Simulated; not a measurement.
An input meant for V3O2⁺ (charge 1, singlet; with a point charge).

```yaml
crystal:
  periodic: [false, false, false]
  atoms:
    - {symbol: V, position_ang: [0.952288, 0.524615, 0.312389]}
    - {symbol: V, position_ang: [-1.199637, 0.635360, 0.437564]}
    - {symbol: V, position_ang: [-0.763186, -1.291295, 0.304423]}
    - {symbol: O, position_ang: [0.929650, -1.177464, -0.167491]}
    - {symbol: O, position_ang: [0.080885, 1.308794, -0.886886]}
basis:
  gaussian: {orbitals: def2-mTZVP, point_charges: [{charge: 2.00, position_ang: [5.731, -0.562, 0.584]}]}
total_charge: 1
hamiltonian: {xc: {name: wB97M-V}, dispersion: rvv10}
output: {forces: true}
```

```sh
$ dft run in.yaml --threads 4 --pin off --events-out ev --progress --plain --max-ram 4787MiB
```

Output, abridged:

```
Error: invalid value for `hamiltonian.dispersion`: this functional's text states its nonlocal part
```

Problem. Something in this input is off. What?

Solution. The functional holds a nonlocal dispersion part already, so the dispersion key must go. The input was rejected before any iteration.

Time and hardware: the run behind this (5 atoms in its input) lasted 0.05 s of wall time on 4 threads of Arm Neoverse V2. The host was shared, and the program was a development build.
